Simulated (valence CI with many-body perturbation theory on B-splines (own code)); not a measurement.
## Energy levels of Pa49+

Level of theory: relativistic CI+MBPT: six valence electrons over a frozen Dirac-Fock core [Kr], radial functions for each j: 7 s, 7 p, 8 d, 6 f, 4 g, 1 h, with the one-electron correlation potential Σ1, the two-electron term Σ2, the three-electron term Σ3, Breit, model QED; selected CI, second order for the rest, scaled by the run's own slope (own B-spline code, finite nucleus).

No measured spectrum was set against this ion. As an estimate, large intervals hold to a few tenths of a per cent, small ones and those within an open d or f shell to about a per cent. Among the levels kept, up to 670 cm⁻¹ of a level comes from second order outside the variational space, and about a tenth of that is noise between levels of different J, which matters for small intervals. The list stops below the first excitations out of the core. Only levels of the ground parity were solved; by the run's estimate the other parity begins above the list, which can be wrong where configurations are misplaced.

Levels 1 to 33 of 33, with energies above the lowest level, (4d3/2^4 4d5/2^2) J=4. "Leading %" is the weight of the configuration and term that name the level; weights of strongly mixed levels are sums over their largest components and can fall short, so below about 35 % the name and the second component can differ from the true leading terms, or belong to a minority configuration. In the jj column 3d3/2^4 stands for four electrons in 3d with j = 3/2. Lifetimes count E1, E2, E3, M1 and M2 decay at the calculated energies, and are blank where another channel may lead or the interval is too uncertain; long ones can be off by a factor of two.

```tsv
No.	Configuration	Term	J	E (cm⁻¹)	Leading %	g	Second component	Lifetime	Leading jj
1	4d6	3F	4	0	42	1.225	26 % 4d6 5D		4d3/2^4 4d5/2^2 (98 %)
2	4d6	3P	2	31273	37	1.242	22 % 4d6 3D	130 s	4d3/2^4 4d5/2^2 (98 %)
3	4d6	3P	0	111010	57		30 % 4d6 1S	319 ms	4d3/2^4 4d5/2^2 (96 %)
4	4d6	5D	3	397810	57	1.326	27 % 4d6 3F	629 ns	4d3/2^3 4d5/2^3 (98 %)
5	4d6	5D	4	402310	46	1.187	22 % 4d6 3H	709 ns	4d3/2^3 4d5/2^3 (98 %)
6	4d6	5D	1	418070	43	1.237	31 % 4d6 3P	546 ns	4d3/2^3 4d5/2^3 (98 %)
7	4d6	3G	5	437650	62	1.130	38 % 4d6 3H	3.17 μs	4d3/2^3 4d5/2^3 (99 %)
8	4d6	3H	6	440560	64	1.100	36 % 4d6 1I	7.85 ms	4d3/2^3 4d5/2^3 (99 %)
9	4d6	3F	2	464330	46	0.999	25 % 4d6 3P	1.09 μs	4d3/2^3 4d5/2^3 (98 %)
10	4d6	3D	3	471750	33	1.067	25 % 4d6 3G	1.76 μs	4d3/2^3 4d5/2^3 (99 %)
11	4d6	3P	0	503220	58		35 % 4d6 1S	73.4 μs	4d3/2^3 4d5/2^3 (95 %)
12	4d6	3P	1	526760	71	1.262	23 % 4d6 3D	1.45 μs	4d3/2^3 4d5/2^3 (98 %)
13	4d6	1G	4	530590	47	1.052	24 % 4d6 3F	35.5 μs	4d3/2^3 4d5/2^3 (98 %)
14	4d6	3D	2	532880	27	1.121	26 % 4d6 1D	7.39 μs	4d3/2^3 4d5/2^3 (96 %)
15	4d6	3F	3	535340	57	1.059	37 % 4d6 1F	2.72 μs	4d3/2^3 4d5/2^3 (99 %)
16	4d6	5D	2	819710	65	1.428	22 % 4d6 3P	303 ns	4d3/2^2 4d5/2^4 (98 %)
17	4d6	5D	0	831090	65		32 % 4d6 1S	271 ns	4d3/2^2 4d5/2^4 (98 %)
18	4d6	3H	4	846760	42	1.106	34 % 4d6 3F	385 ns	4d3/2^2 4d5/2^4 (99 %)
19	4d6	5D	3	855980	35	1.203	19 % 4d6 3D	407 ns	4d3/2^2 4d5/2^4 (97 %)
20	4d6	3H	5	866410	62	1.090	38 % 4d6 3G	655 ns	4d3/2^2 4d5/2^4 (99 %)
21	4d6	1I	6	882730	64	1.053	36 % 4d6 3H	1.12 μs	4d3/2^2 4d5/2^4 (99 %)
22	4d6	3F	3	891830	43	0.987	36 % 4d6 3G	588 ns	4d3/2^2 4d5/2^4 (99 %)
23	4d6	3D	1	895150	51	0.980	38 % 4d6 3P	480 ns	4d3/2^2 4d5/2^4 (98 %)
24	4d6	1G	4	909640	48	1.042	37 % 4d6 3G	794 ns	4d3/2^2 4d5/2^4 (98 %)
25	4d6	3F	2	912940	35	1.050	30 % 4d6 3P	700 ns	4d3/2^2 4d5/2^4 (98 %)
26	4d6	3F	2	961720	64	0.904	22 % 4d6 3P	445 ns	4d3/2^2 4d5/2^4 (98 %)
27	4d6	3F	4	981400	61	1.156	34 % 4d6 1G	726 ns	4d3/2^2 4d5/2^4 (99 %)
28	4d6	1D	2	1047700	74	1.031	11 % 4d6 3P	822 ns	4d3/2^2 4d5/2^4 (98 %)
29	4d6	1S	0	1121400	78		20 % 4d6 3P	609 ns	4d3/2^2 4d5/2^4 (97 %)
30	4d6	3P	1	1272200	58	1.494	41 % 4d6 5D	191 ns	4d3/2 4d5/2^5 (99 %)
31	4d6	1G	4	1326000	34	1.033	24 % 4d6 3F	285 ns	4d3/2 4d5/2^5 (98 %)
32	4d6	3P	2	1346300	28	1.169	26 % 4d6 1D	294 ns	4d3/2 4d5/2^5 (98 %)
33	4d6	3F	3	1355400	36	1.066	23 % 4d6 1F	310 ns	4d3/2 4d5/2^5 (98 %)
```

The ionisation energy to 4d5 2D_5/2 of the next ion comes out as 2768.4 eV (NIST: 2766 ± 4 eV (theoretical)). All 33 levels together are meant to be complete up to 1458800 cm⁻¹.

The calculation behind this took 21 min on one thread of Intel Xeon at 2.3 GHz. The host was shared with other jobs, which can slow a run.
